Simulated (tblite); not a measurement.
Species: C₆H₇AlClN.
SMILES with atom numbers: `[CH2:1]=[CH:2][Al:3]([Cl:4])[n:5]1[cH:6][cH:7][cH:8][cH:9]1` (hydrogens: H10, H11 on C1; H12 on C2; H13 on C6; H14 on C7; H15 on C8; H16 on C9)

Computed with GFN2-xTB (tblite), gas phase: L-BFGS steps from a force-field or distance-geometry start until the largest atomic force falls under 0.01 eV/Å.

Step 4: E = -680.0460 eV
```
atom  x, y, z in Å  |  force x, y, z in eV/Å
C1      3.6896    0.4836   -0.2409   -0.200  -0.017   0.017
C2      2.3706    0.6817   -0.2797   -0.097  -0.072   0.053
Al3     1.0806   -0.7428    0.3024   -0.300   0.451  -0.170
Cl4     1.7563   -2.5392    0.9576   -0.154   0.094  -0.027
N5     -0.7510   -0.3139    0.1977   -0.040  -0.021   0.013
C6     -1.3575    0.8557   -0.2307    0.079  -0.002   0.012
C7     -2.7153    0.7473   -0.1513    0.116  -0.001   0.005
C8     -2.9948   -0.5432    0.3492    0.074  -0.020   0.004
C9     -1.7943   -1.1584    0.5493    0.039  -0.045   0.023
H10     4.1027   -0.4555    0.1067    0.028   0.068  -0.037
H11     4.4077    1.2375   -0.5480   -0.060  -0.105   0.043
H12     2.0217    1.6543   -0.6352   -0.001  -0.139   0.039
H13    -0.7909    1.7071   -0.5621    0.163  -0.114   0.020
H14    -3.4429    1.4949   -0.4151    0.118  -0.045   0.014
H15    -3.9726   -0.9488    0.5343    0.084  -0.032   0.004
H16    -1.6174   -2.1513    0.9267    0.153   0.001  -0.013
```

Step 5: E = -680.0624 eV
```
atom  x, y, z in Å  |  force x, y, z in eV/Å
C1      3.6834    0.4831   -0.2403   -0.190  -0.029   0.021
C2      2.3632    0.6786   -0.2773    0.079  -0.058   0.033
Al3     1.0682   -0.7282    0.2969   -0.147   0.135  -0.050
Cl4     1.7491   -2.5321    0.9553   -0.204   0.221  -0.075
N5     -0.7547   -0.3149    0.1982    0.169   0.002   0.005
C6     -1.3533    0.8539   -0.2294    0.012   0.121  -0.040
C7     -2.7107    0.7467   -0.1509    0.045   0.021  -0.004
C8     -2.9912   -0.5430    0.3487   -0.019  -0.092   0.041
C9     -1.7906   -1.1590    0.5499   -0.124  -0.127   0.050
H10     4.1039   -0.4516    0.1047    0.008  -0.006  -0.005
H11     4.4063    1.2327   -0.5460   -0.101  -0.059   0.026
H12     2.0227    1.6484   -0.6337   -0.071   0.009  -0.010
H13    -0.7836    1.7039   -0.5618    0.147  -0.132   0.031
H14    -3.4386    1.4934   -0.4147    0.109  -0.033   0.010
H15    -3.9705   -0.9507    0.5347    0.148   0.008  -0.014
H16    -1.6110   -2.1523    0.9266    0.140   0.018  -0.018
```

Step 6: E = -680.0754 eV
```
atom  x, y, z in Å  |  force x, y, z in eV/Å
C1      3.6739    0.4819   -0.2393   -0.076  -0.060   0.029
C2      2.3539    0.6737   -0.2736    0.164   0.027  -0.016
Al3     1.0508   -0.7124    0.2908    0.058  -0.091   0.036
Cl4     1.7352   -2.5157    0.9498   -0.203   0.212  -0.074
N5     -0.7560   -0.3162    0.1988    0.140   0.019   0.006
C6     -1.3477    0.8538   -0.2284   -0.067   0.104  -0.043
C7     -2.7046    0.7461   -0.1502    0.012  -0.007   0.004
C8     -2.9874   -0.5444    0.3487   -0.022  -0.074   0.044
C9     -1.7884   -1.1618    0.5517   -0.133  -0.086   0.023
H10     4.1054   -0.4466    0.1021   -0.022  -0.105   0.038
H11     4.4031    1.2256   -0.5431   -0.146   0.011  -0.001
H12     2.0227    1.6421   -0.6322   -0.131   0.126  -0.044
H13    -0.7713    1.6982   -0.5613    0.134  -0.103   0.025
H14    -3.4316    1.4914   -0.4141    0.066   0.006  -0.002
H15    -3.9654   -0.9531    0.5351    0.118   0.018  -0.017
H16    -1.6004   -2.1536    0.9262    0.109   0.002  -0.009
```

Step 7: E = -680.0808 eV
```
atom  x, y, z in Å  |  force x, y, z in eV/Å
C1      3.6688    0.4803   -0.2383    0.033  -0.073   0.030
C2      2.3506    0.6718   -0.2720    0.091   0.093  -0.046
Al3     1.0430   -0.7062    0.2884    0.133  -0.078   0.033
Cl4     1.7249   -2.5037    0.9457   -0.161   0.100  -0.034
N5     -0.7557   -0.3166    0.1991    0.043   0.020   0.008
C6     -1.3458    0.8545   -0.2282   -0.021   0.048  -0.027
C7     -2.7012    0.7454   -0.1497   -0.046  -0.004   0.003
C8     -2.9852   -0.5457    0.3492   -0.018  -0.031   0.029
C9     -1.7884   -1.1639    0.5528   -0.029  -0.049   0.004
H10     4.1058   -0.4456    0.1014   -0.042  -0.140   0.054
H11     4.3993    1.2221   -0.5416   -0.145   0.045  -0.014
H12     2.0209    1.6407   -0.6322   -0.127   0.126  -0.040
H13    -0.7626    1.6942   -0.5608    0.107  -0.085   0.022
H14    -3.4272    1.4906   -0.4140    0.041   0.018  -0.005
H15    -3.9616   -0.9543    0.5351    0.061   0.007  -0.011
H16    -1.5932   -2.1547    0.9260    0.081   0.000  -0.006
```

Question: Estimate the geometry and energy of step 8. (The exact step hangs on the optimiser's Hessian estimate; all steps are aligned on step 7, rigid shifts and turns removed.)

Answer: E = -680.0853 eV, largest force 0.162 eV/Å
```
atom  x, y, z in Å  |  force x, y, z in eV/Å
C1      3.6659    0.4775   -0.2370    0.050  -0.053   0.020
C2      2.3490    0.6725   -0.2717    0.020   0.112  -0.055
Al3     1.0395   -0.7020    0.2868    0.137   0.012   0.001
Cl4     1.7137   -2.4931    0.9421   -0.102  -0.045   0.019
N5     -0.7553   -0.3165    0.1996   -0.034   0.009   0.010
C6     -1.3444    0.8556   -0.2285   -0.027  -0.051   0.011
C7     -2.6995    0.7448   -0.1493   -0.006  -0.026   0.010
C8     -2.9837   -0.5472    0.3500    0.036   0.025   0.003
C9     -1.7882   -1.1663    0.5536    0.061   0.030  -0.025
H10     4.1052   -0.4477    0.1018   -0.060  -0.139   0.057
H11     4.3935    1.2203   -0.5408   -0.098   0.065  -0.023
H12     2.0171    1.6419   -0.6328   -0.086   0.094  -0.027
H13    -0.7537    1.6894   -0.5600    0.085  -0.045   0.010
H14    -3.4230    1.4903   -0.4139   -0.007   0.044  -0.013
H15    -3.9577   -0.9551    0.5350   -0.024  -0.019   0.003
H16    -1.5859   -2.1555    0.9258    0.055  -0.013   0.000
```

The energy changes by -0.0045 eV. The first-order estimate −F·Δx gives -0.0064 eV and the mean of the old and new forces, exact on a quadratic surface, -0.0045 eV. The step makes an angle of 54° with the force vector and moves no atom by more than 0.016 Å.

The cost below is that of the whole relaxation. Time: 0.53 s wall. Hardware: Arm Neoverse N1, one thread, shared host.
